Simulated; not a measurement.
`[CH3][AlH][CH]=O`, charge 0, multiplicity 1.

Give a relaxed structure at PBE0-D4/def2-TZVP. (An estimate is asked.)

The program gave:
Cartesian coordinates in Å:
```
C 1.478 -0.150 -0.284
Al -0.129 0.612 0.494
C -1.893 -0.269 -0.001
O -1.857 -1.265 -0.692
H 1.972 0.570 -0.946
H 1.251 -1.046 -0.866
H 2.210 -0.414 0.487
H -0.133 1.862 1.480
H -2.900 0.099 0.327
```
Point group Cs.
This is one stationary point; other conformers may exist.

Wall time of a run on this molecule: PBE0-D4/def2-TZVP vibrational analysis, 2.2 min. It ran on 2 threads of Arm Neoverse V1. Shared host; development build.
